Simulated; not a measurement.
Cl⁻ ··· CH3NO

The pair of Cl⁻ (SMILES [Cl-], atom 1) and CH3NO (SMILES NC=O, atoms 2–7), both closed shells, in one local arrangement (a lower one may exist), relaxed at PBE0-D4/def2-TZVPD:

```xyz
7
angstrom
Cl 0.3886 -2.9766 -0.0277
N 0.1007 0.0546 0.4986
C -0.2206 0.9229 -0.4545
O -0.3538 2.1342 -0.3260
H 0.2547 0.4074 1.4289
H 0.1962 -0.9683 0.3129
H -0.3658 0.4259 -1.4320
```

Program: an electronic-structure code. Basis: def2-TZVPPD, with def2-QZVPPD for the basis limit. Cores are frozen in the correlated methods. B3LYP uses VWN-RPA correlation. Extrapolation: Hartree–Fock as exp(−7.88 √X), correlation as X^−2.97. Interaction energies count from these two fragments, frozen as in the pair, with the counterpoise correction; negative means bound.

Problem. What is the interaction energy by CCSD(T) at an estimated basis limit (MP2 extrapolated from triple and quadruple zeta, plus CCSD(T) − MP2 in triple zeta)? (An estimate is asked for; the value comes from the calculation.)

Solution. The calculation gives: -23.84 kcal/mol. Hartree–Fock alone gives -20.13 kcal/mol at the basis limit. It counts from the two fragments frozen as in the pair.

The same quantity by other methods in triple zeta, and each one's difference from that estimate:
```tsv
method	E_int (kcal/mol)	difference
PBE-D4	-24.68	-0.84
revPBE-D4	-24.20	-0.35
BLYP-D4	-23.56	0.28
r2SCAN-D4	-24.42	-0.57
B97M-V	-23.20	0.64
PBE0-D4	-24.82	-0.97
B3LYP-D4	-24.05	-0.21
HSE06-D4	-24.81	-0.96
wB97X-V	-23.68	0.16
wB97M-V	-23.52	0.32
B2PLYP	-22.76	1.09
HF	-20.06	3.79
MP2	-23.17	0.68
CCSD	-22.33	1.51
CCSD(T)	-22.85	1.00
```
Differences are method less estimate.

Problem. Which atoms make the shortest contact between the fragments?

Solution. Cl1 and H6, 2.05 Å apart.

Energy to bend the free fragments (PBE0-D4 minima) into their shapes in the pair, CCSD(T)/def2-TZVPPD: CH3NO 1.46 kcal/mol. This must be added to the interaction energy to get the binding energy from relaxed fragments.

Basis-set superposition shift (counterpoise-corrected less uncorrected): CCSD(T) 1.21; MP2 1.14; HF 0.07; PBE0-D4 0.13; wB97M-V 0.12 kcal/mol.

No T1 diagnostic of these runs exceeds 0.018.

For scale, one of the runs: CCSD(T)/def2-TZVPPD, 216 basis functions, launched by `dft run in.yaml --threads 4 --pin off --events-out ev --progress --plain --max-ram 9574MiB`. The run took 54 s on 4 CPU threads of an Arm Neoverse V1 (shared host), with 3.3 GiB of host memory at its peak.
